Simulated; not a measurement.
Born–Oppenheimer molecular dynamics of CH8OSSi2 (13 atoms, charge 0, multiplicity 1). It starts at the highest image of a converged band. Of that band: Neighbouring images differ by up to 2.7 eV, so the band resolves the path poorly. A vibrational analysis at the climbing image gives one clearly imaginary mode, 668i cm⁻¹: a first-order saddle point.

Computed with RKS PBE0-D4/def2-SVP.

* ensemble: NVE (velocity Verlet)
* time step: 0.5 fs
* steps asked: 189
* starting velocities drawn for: 300 K
* seed: 7565

First frame:

```xyz
13
Properties=species:S:1:pos:R:3
Si -2.305 0.158 -0.623
O -0.806 -0.137 0.043
C 0.335 -0.407 -0.730
Si 1.892 -0.806 0.313
S 1.777 1.373 1.537
H -2.781 -1.027 -1.406
H -2.254 1.336 -1.546
H -3.229 0.431 0.509
H 0.578 0.435 -1.411
H 0.183 -1.287 -1.392
H 2.811 0.618 0.641
H 1.370 -1.631 1.466
H 2.450 0.910 2.613
```

Task: How far do the bonds stretch over the last three quarters of this one trajectory? (Pairs bonded in most of those frames.)

Result: 
```tsv
bond	mean (Å)	spread (Å)	shortest	longest
Si1–O2	1.668	0.041	1.60	1.73
Si1–H6	1.499	0.007	1.49	1.51
Si1–H7	1.501	0.031	1.45	1.55
Si1–H8	1.489	0.014	1.47	1.51
O2–C3	1.410	0.040	1.35	1.49
C3–Si4	1.944	0.114	1.77	2.15
C3–H9	1.111	0.007	1.10	1.13
C3–H10	1.113	0.009	1.10	1.13
Si4–S5	2.233	0.180	1.98	2.50
Si4–H11	1.574	0.107	1.43	1.79
Si4–H12	1.523	0.043	1.42	1.60
S5–H13	1.357	0.024	1.32	1.39
```

Mean temperature of the second half: 1106 K. The conserved energy stayed within 0.12 meV per atom of its start (net change -0.02 meV per atom), so the integration is sound. The system heated up, since it started high on the potential surface and ran downhill. A run of 0.095 ps of so small a system gives no equilibrium averages. The orbitals stay closed-shell, which can raise the energy where a bond breaks towards radicals; this wasn't checked here.

The run took 22 min on 2 threads of Arm Neoverse N1, with other jobs on the host, peak memory 0.31 GiB.
